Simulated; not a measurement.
Neutral protactinium inside a hard spherical wall (all orbitals vanish at R), configuration held at [Rn] 5f2 6d1 7s2 and not refilled when levels cross. All-electron calculation, scalar-relativistic Kohn-Sham, r2SCAN, spin-polarised, spherical densities, finite nucleus; open shells are filled with parallel spins first (spin-orbit coupling, left out, can overturn this in heavy ions); meta-GGA in the generalised Kohn-Sham scheme; Fermi nuclear charge, rms radius 5.6995 fm. Program: a radial shooting solver on a logarithmic mesh with Libxc functionals. Eigenvalues in eV for spin up, with the zero of energy where the potential of the charges vanishes at infinity; a dash marks a level that is unbound or too diffuse for the functional's potential to be trusted. A positive occupied level is held by the wall or, in an anion where self-interaction has pushed it up, behind a barrier. The pressure on the wall is -dE/dV.

R (bohr) = free: E (hartree) -27193.8328; kinetic (hartree) 31802.071; e(6p) -23.729; e(7s) -4.495; e(6d) -2.735; e(5f) -2.703; e(7p, empty) -1.138; e(7d, empty) -; pressure (GPa) 0
R (bohr) = 15: E (hartree) -27193.8328; kinetic (hartree) 31802.071; e(6p) -23.726; e(7s) -4.493; e(6d) -2.733; e(5f) -2.701; e(7p, empty) -1.124; e(7d, empty) 1.381; pressure (GPa) 0.000181
R (bohr) = 12: E (hartree) -27193.8324; kinetic (hartree) 31802.075; e(6p) -23.696; e(7s) -4.471; e(6d) -2.707; e(5f) -2.670; e(7p, empty) -1.042; e(7d, empty) 2.244; pressure (GPa) 0.00619
R (bohr) = 10: E (hartree) -27193.8299; kinetic (hartree) 31802.099; e(6p) -23.560; e(7s) -4.366; e(6d) -2.590; e(5f) -2.534; e(7p, empty) -0.778; e(7d, empty) 3.528; pressure (GPa) 0.0668
R (bohr) = 8: E (hartree) -27193.8118; kinetic (hartree) 31802.225; e(6p) -22.999; e(7s) -3.873; e(6d) -2.094; e(5f) -1.966; e(7p, empty) 0.250; e(7d, empty) 6.581; pressure (GPa) 0.739
R (bohr) = 5: E (hartree) -27193.4165; kinetic (hartree) 31804.046; e(6p) -19.021; e(7s) 2.409; e(6d) 2.357; e(5f) 2.371; e(7p, empty) 11.000; e(7d, empty) 26.708; pressure (GPa) 41.8
R (bohr) = 4: E (hartree) -27192.4853; kinetic (hartree) 31808.027; e(6p) -14.328; e(7s) 13.828; e(6d) 8.950; e(5f) 7.829; e(7p, empty) 27.850; e(7d, empty) 51.562; pressure (GPa) 252
R (bohr) = 3: E (hartree) -27188.1269; kinetic (hartree) 31825.264; e(6p) 0.631; e(7s) 55.176; e(6d) 31.105; e(5f) 23.616; e(7p, empty) 81.169; e(7d, empty) 120.03; pressure (GPa) 2390
R (bohr) = 1.5: E (hartree) -27070.6071; kinetic (hartree) 32198.405; e(6p) 272.61; e(7s) 650.97; e(6d) 371.09; e(5f) 190.43; e(7p, empty) 745.56; e(7d, empty) 846.36; pressure (GPa) 349000

Time and hardware: 9 timed runs behind this took 0.51 to 0.58 s of wall time each (median 0.54 s), on one thread (processor not recorded).
